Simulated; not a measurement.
The numbers below are computed, except where a source is named.
All-electron atom: the actinium ion Ac24+ in [Kr] 4d10 4f14 5s2 5p3 (the NIST ground configuration). Code: a radial shooting solver on a logarithmic mesh with Libxc functionals. Model: scalar-relativistic Kohn-Sham, PBE, spin-polarised, spherical densities, finite nucleus; open shells are filled with parallel spins first (spin-orbit coupling, left out, can overturn this in heavy ions); Fermi nuclear charge, rms radius 5.6697 fm.

Normalised radial functions P(r) = r R(r), r in bohr:

```
   r/bohr * 4d up (the largest magnitude, 1.8, reaches the edge; | marks zero)
 0.002097                             *
 0.002731                             *
 0.003556                             *
  0.00463                             *
 0.006029                             *
 0.007851                             *
  0.01022                             *
  0.01331                             |*
  0.01733                             |*
  0.02239                             | *
  0.02916                             |   *
  0.03796                             |     *
  0.04943                             |         *
  0.06437                             |             *
  0.08382                             |               *
   0.1091                             |               *
   0.1421                             |        *
   0.1851                         *   |
    0.239           *                 |
   0.3113  *                          |
   0.4053   *                         |
   0.5278            *                |
   0.6872                     *       |
   0.8948                           * |
    1.165                             *
    1.517                             *
    1.976                             *
```

4d up: eigenvalue -1195.7 eV, 1 radial node at r = 0.171 bohr, <r> = 0.372 bohr, 90 % of the charge inside 0.550 bohr.

The run behind this needed 0.23 s of wall time on one thread (processor not recorded).
